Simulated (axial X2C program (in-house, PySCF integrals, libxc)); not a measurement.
## At₂: cheaper levels and CCSD(T), 2c

Calculated with an in-house relativistic program for diatomic molecules. Two-component (2c) means X2C with spin–orbit coupling and atomic mean-field two-electron Coulomb and Gaunt terms. Basis: At dyall-cv3z [12s14p10d5f1g] (cores contracted in-house); Gaussian nuclei, density fitting, unrestricted open shells. Masses: At 209.987 u.

State: Ω = 0 (closed shell); fragments At + At.

```json
{"level": "PBE0", "Re (Å)": "2.979", "ωe (cm⁻¹)": "120.6", "De (eV)": "0.807"}
{"level": "HF", "Re (Å)": "2.968", "ωe (cm⁻¹)": "130.8", "De (eV)": "-0.651"}
{"level": "MP2", "Re (Å)": "2.931", "ωe (cm⁻¹)": "131.4", "De (eV)": "0.728"}
{"level": "CCSD", "Re (Å)": "2.976", "ωe (cm⁻¹)": "121.5", "De (eV)": "0.699"}
{"level": "PBE", "Re (Å)": "3.039", "ωe (cm⁻¹)": "107.6", "De (eV)": "1.05"}
{"level": "B97-3", "Re (Å)": "3.008", "ωe (cm⁻¹)": "115.2", "De (eV)": "0.640"}
{"level": "PW91", "Re (Å)": "3.040", "ωe (cm⁻¹)": "107.6", "De (eV)": "1.07"}
```

Correlated methods: 34 electrons correlated (number of frozen shells: At 5 s, 4 p, 2 d, 1 f), 266 virtual spin orbitals or spinors in MP2, 140 natural virtuals in coupled cluster.

CCSD(T), same Hamiltonian and basis:

Re = 2.997 Å, ωe = 114.4 cm⁻¹; T1 = 0.007 (Lee–Taylor normalisation).

Question: Give the differences from CCSD(T) in the columns below.

Answer: 

| level | ΔRe (Å) | Δωe (cm⁻¹) |
| --- | --- | --- |
| PBE0 | -0.018 | 6.2 |
| HF | -0.029 | 16.4 |
| MP2 | -0.066 | 17.0 |
| CCSD | -0.021 | 7.1 |
| PBE | 0.042 | -6.8 |
| B97-3 | 0.011 | 0.8 |
| PW91 | 0.043 | -6.8 |

One determinant describes the state; a PBE0 search over occupations chose it and may have missed a lower one. The closed shell is kept restricted, so the energy runs too high when the bond is stretched far. Dissociation energies refer to the lowest single-determinant-based atoms at the same level and basis. De is not given where an atomic determinant may have missed its ground term or J level, or where the truncated virtual space spoils (T). Coupled cluster ran in a truncated set of natural virtual spinors; the MP2 energy of the rest was added. (T) has no such correction and the atoms are truncated less, which lowers De at CCSD(T) by a hundredth of an eV or more. Without a current term, density functionals place determinants with orbital angular momentum somewhat too high.

Run times: 7 timed runs behind this (inputs of 2 atoms) took 3.1 s to 6.7 min of wall time each (median 7.6 s), on 2 threads of AMD EPYC 9R45 (Zen 5). The hosts were shared with other jobs.
